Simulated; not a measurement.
PBE against PBE0 for Mo(O)2(OH), multiplicity 2. Each level is taken at its own relaxed geometries (where no basis is named, def2-TZVP with def2 ECPs; DFT functionals carry a dispersion term only where D3 is named).

The structure compared is the lowest at PBE0 among those that both levels reach and that pass the checks made (modes over 15 cm⁻¹, clear bonding, no singlet with degenerate open orbitals and, where defined, T1 under 0.022 for singlets or 0.03 for open shells and <S²> within 0.1 of the pure value). Its geometry at PBE0:

```xyz
5

Mo    -0.5466     0.3027    -0.0476
O     -1.2570    -0.2077     1.3870
O     -1.4905    -0.0702    -1.3859
O      1.3067     0.1675    -0.2629
H      1.9873    -0.1924     0.3095
```
Charge 0, spin multiplicity 2.

| quantity | PBE | PBE0 | PBE − PBE0 |
|---|---|---|---|
| Cs saddle (pyramidal, angles summing to 346°; mode on H atoms) above the C1 minimum (kcal/mol) | 0.8 | 0.6 | +0.2 |
| mean O–H bond (Å) | 0.972 | 0.959 | +0.012 |
| shortest O–Mo bond (Å) | 1.702 | 1.680 | +0.022 |
| longest O–Mo bond (Å) | 1.889 | 1.871 | +0.019 |
| highest mode (cm⁻¹) | 3740 | 3909 | -169 |
| harmonic zero-point energy (kcal/mol) | 11.48 | 11.93 | -0.45 |

Energy differences are electronic, without zero-point terms. The ab initio and DFT runs are unrestricted. Only some starts were tried; other isomers or loose complexes may lie lower. Modes are matched by rank, not by symmetry. 

PBE0 is itself an approximate functional, so these are differences between two approximations. Differences are taken before rounding.
Like structures have the same bonds, angles within 12° and torsions within 30°; open shells and d-metal species must also agree within 0.045 Å and 12 % in the top mode, and such a diatomic may not be both longer by over 0.015 Å and stiffer by over 3 % at one level, to screen out the grossest mismatches of electronic state.
Spin–orbit coupling is left out, which matters for heavy atoms. The multiplicity was held at 2; other spin states were not compared, and one may lie lower.
Bonds are judged by distance (1.2 times the sum of covalent radii, 1.32 for bridging hydrogen, 1.5 where pieces are held stiffly; atoms across a flat four-ring of two O, N, S or halogen bridges, and doubly bridged s-block atoms, are not joined).
